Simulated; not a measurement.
The structure below was handed to an optimiser as a first guess. [C(O)H]+, start shape: bent 120.

```xyz
3

C     -0.0606     0.0000    -0.3952
O      1.0570     0.0000     0.2501
H     -0.9964     0.0000     0.1451
```
Charge +1, spin multiplicity 1.

Q: Where does a relaxation with frozen-core CCSD(T)/def2-TZVP, restricted take it?

A: After 7 energy evaluations the energy has fallen by 228.9 kJ/mol and the intended bonds are there, in a shape that is linear. The end point (C∞v): minimum.

Final geometry:
```xyz
3

C     -0.0048     0.0000    -0.0002
O      1.1059     0.0000     0.0431
H     -1.1011     0.0000    -0.0430
```

Bonds are judged by distance (1.2 times the sum of covalent radii, 1.32 for bridging hydrogen, 1.5 where pieces are held stiffly; atoms across a flat four-ring of two O, N, S or halogen bridges, and doubly bridged s-block atoms, are not joined).
